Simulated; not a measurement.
Reactions of `F[SiH2]C=C[SiH2]F`.

Isolated molecules relaxed with PBE0-D4/def2-TZVP; ΔE leaves out vibrations. CBS: MP2 limit from def2 TZ/QZ plus the TZ coupled-cluster correction, frozen cores. This one scheme is used for every species, atoms too. Double bonds are as drawn, so ΔE can hold a change between cis and trans. DFT in def2-TZVPP. B3LYP here is the variant with VWN-RPA as its local correlation; programs differ in this. Open shells (•) are unrestricted, without spin–orbit coupling. Spin–orbit coupling would lower the free atoms: a little for C, F, Si. Each species was taken in one conformer, which may not be the lowest.

```tsv
reaction	CCSD(T)/CBS(def2) (kJ/mol)
`F[SiH2]/C=C\[SiH2]F` → `F[SiH](F)/C=C\[SiH3]`	?
`F[SiH2]/C=C\[SiH2]F` → 2 C• + 2 F• + 6 H• + 2 Si•	4609
`F[SiH2]/C=C\[SiH2]F` → `C=C[SiH2][SiH](F)F`	?
`F[SiH2]/C=C\[SiH2]F` → `C=C[Si](F)(F)[SiH3]`	-20
`F[SiH2]/C=C\[SiH2]F` → `C=C[SiH](F)[SiH2]F`	16
`F[SiH2]/C=C\[SiH2]F` + `O[SiH2]O` → `O[SiH](O)/C=C\[SiH2]F` + `F[SiH3]`	-10
`F[SiH2]/C=C\[SiH2]F` → `FC1(F)C[SiH]1[SiH3]`	453
```

Fill in the missing values. (An estimate is asked.)

The program gave: `F[SiH2]/C=C\[SiH2]F` → `F[SiH](F)/C=C\[SiH3]`: -20.1 kJ/mol; `F[SiH2]/C=C\[SiH2]F` → `C=C[SiH2][SiH](F)F`: -7.0 kJ/mol.

Largest T1 diagnostic: 0.014, for `FC1(F)C[SiH]1[SiH3]`.

Wall-clock times of runs on species here (5 to 14 atoms): PBE0-D4/def2-TZVPP single point (9 runs), 0.55 to 3 s each on 2 to 4 threads, plus one NVIDIA H100 GPU for 7 of the runs; PBE0-D4/def2-TZVP vibrational analysis (2 runs), 7.5 to 27 s each on 2 to 4 threads. They ran on AMD EPYC 7R13 or Arm Neoverse V1 (where recorded). Some hosts and some GPUs were shared, so the times are rough. The program was a development build.
